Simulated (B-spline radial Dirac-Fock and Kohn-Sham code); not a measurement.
## No⁺: non-radiative channels of the N2 vacancy

System: No⁺, [Rn] 5f14 7p1 (not the ground configuration).

The computed values come from an atomic code on a B-spline grid: one-electron (LDA, Dirac) transition rates at Dirac-Fock energies. Kinetic energies are configuration averages from the vacuum level; the two-hole energies are estimated from single-hole states.

| transition | kinetic energy (eV) | width (meV) | share (%) |
| --- | --- | --- | --- |
| N2-N4N6 | 52.33 | 569 | 4.5 |
| N2-N4N7 | 68.74 | 2050 | 16.1 |
| N2-N3O3 | 90.07 | 308 | 2.4 |
| N2-N5N6 | 123.2 | 1190 | 9.3 |
| N2-N5N7 | 146.3 | 317 | 2.5 |
| N2-N4O1 | 214.6 | 729 | 5.7 |
| N2-N3O4 | 220.4 | 196 | 1.5 |
| N2-N3O5 | 237.3 | 269 | 2.1 |
| N2-N4O2 | 303.6 | 615 | 4.8 |
| N2-N5O2 | 377.1 | 505 | 4.0 |
| N2-N3O7 | 387.6 | 146 | 1.1 |
| N2-N4O3 | 414.3 | 613 | 4.8 |
| N2-N4O4 | 546.0 | 311 | 2.4 |
| N2-N4O5 | 562.0 | 411 | 3.2 |
| N2-N6N7 | 570.3 | 206 | 1.6 |
| N2-N4P1 | 650.1 | 138 | 1.1 |
| N2-N4O6 | 710.1 | 147 | 1.1 |
| N2-N4O7 | 712.5 | 271 | 2.1 |
| N2-N6O1 | 717.6 | 123 | 1.0 |
| N2-N6O2 | 806.5 | 434 | 3.4 |
| N2-N7O2 | 826.4 | 653 | 5.1 |
| N2-N6O4 | 1048.7 | 142 | 1.1 |
| N2-N6O5 | 1065.1 | 149 | 1.2 |
| N2-N7O4 | 1068.5 | 320 | 2.5 |

Coster-Kronig rates are the weakest part of this model and often come out 1.5 to 2.5 times too large. Super-Coster-Kronig decay this fast strains the one-particle picture, and such widths tend to come out too large. The listed channels hold 85 % of the non-radiative rate. Summed by principal shells, of 12.8 eV in all: NNO 54.9 %, NNN 34.3 %, NNP 5.2 %, NOO 4.7 %, NOP 0.7 %.
